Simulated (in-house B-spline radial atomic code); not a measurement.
A radial electron density 4πr²n(r) was computed for an atom or ion in its tabulated ground configuration with an all-electron radial atomic-structure program (B-spline basis); method: Dirac-Hartree-Fock, average of configuration. Columns: r (bohr), 4πr²n(r) (electrons per bohr), bar.

```
0.000196    4.748 #
0.000249    6.748 #
0.000316    9.445 ##
  0.0004    13.02 ###
0.000508    17.83 ####
0.000644    24.11 #####
0.000817    32.29 #######
 0.00104     42.9 #########
 0.00132       56 ############
 0.00167    71.65 ################
 0.00212    90.13 ####################
 0.00269    110.5 ########################
 0.00341    131.2 #############################
 0.00432    149.9 #################################
 0.00548    163.7 ####################################
 0.00696    169.4 #####################################
 0.00883    165.7 ####################################
  0.0112    155.6 ##################################
  0.0142    146.5 ################################
   0.018    148.6 ################################
  0.0229    166.9 ####################################
   0.029    191.7 ##########################################
  0.0368    202.4 ############################################
  0.0467    187.1 #########################################
  0.0592    166.6 ####################################
  0.0751    174.4 ######################################
  0.0953    199.4 ###########################################
   0.121    187.8 #########################################
   0.153    144.2 ###############################
   0.195    135.9 ##############################
   0.247    152.5 #################################
   0.313    121.8 ##########################
   0.397    70.07 ###############
   0.504    54.87 ############
    0.64    53.28 ############
   0.812    40.16 #########
    1.03    25.97 ######
    1.31    15.85 ###
    1.66    8.362 ##
     2.1    3.605 #
    2.67    1.469 
    3.38   0.8064 
    4.29   0.5065 
    5.45    0.253 
    6.91  0.08456 
    8.76  0.01681 
    11.1  0.00175 
    14.1 7.754e-05
```

Q: Which atom or ion is it?
A. Md
B. No
C. Fm
D. No+

A: B. The area under the curve, ∫4πr²n dr = ∫r·4πr²n d(ln r) on this logarithmic grid, is 102 electrons, which only this option has. The configuration is [Rn] 5f14 7s2.

A run of the calculation behind this needed 2.5 s of wall time on one thread (processor not recorded).
